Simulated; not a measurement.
One change: `CC(O)[SeH]` becomes `CC[SeH]`.

PBE0-D4/def2-TZVP geometries, multiplicity 1. Each molecule was computed in one conformer, which needn't be the lowest.

Scalar relativity is left out up to krypton. Spin–orbit coupling is left out; it splits and shifts lone-pair levels of the heavy atoms by tenths of an eV.

| property | `CC(O)[SeH]` |
| --- | --- |
| size of the dipole moment (ωB97M-V/def2-TZVPP) / D | 2.62 |
| size of the dipole moment (PBE/def2-TZVPP) / D | 2.56 |
| LUMO energy (PBE/def2-TZVPP) / eV | -0.76 |
| HOMO energy (B3LYP/def2-TZVPP) / eV | -6.38 |
| HOMO energy (PBE0/def2-TZVPP) / eV | -6.61 |
| HOMO–LUMO gap (PBE/def2-TZVPP) / eV | 4.68 |

(1) What does the change do to each property? (An estimate is asked.)

## Answers

(1) The program gave:
```
                                          property  `CC[SeH]`  shift
size of the dipole moment (ωB97M-V/def2-TZVPP) / D       1.54  -1.08
    size of the dipole moment (PBE/def2-TZVPP) / D       1.55  -1.01
                 LUMO energy (PBE/def2-TZVPP) / eV      -0.75   0.01
               HOMO energy (B3LYP/def2-TZVPP) / eV      -6.24   0.14
                HOMO energy (PBE0/def2-TZVPP) / eV      -6.47   0.14
               HOMO–LUMO gap (PBE/def2-TZVPP) / eV       4.56  -0.12
```

Dipoles are sizes alone; their direction can turn.

B3LYP here is the variant with VWN-RPA as its local correlation; programs differ in this.

Positive LUMOs are unbound, so they and the gaps depend on the basis.

Wall-clock times of runs on species here (9 to 10 atoms): PBE0-D4/def2-TZVPP single point (2 runs), 2.2 to 3.8 s each on 2 to 4 threads; wB97M-V/def2-TZVPP single point (2 runs), 8.5 to 16 s each on 2 to 4 threads; PBE0-D4/def2-TZVP relaxation (2 runs), 22 to 23 s each on 2 to 4 threads; PBE0-D4/def2-TZVP vibrational analysis, 2.3 min on 2 threads. The processor was Arm Neoverse V2 (where recorded). Some hosts were shared with other jobs. The program was a development build.
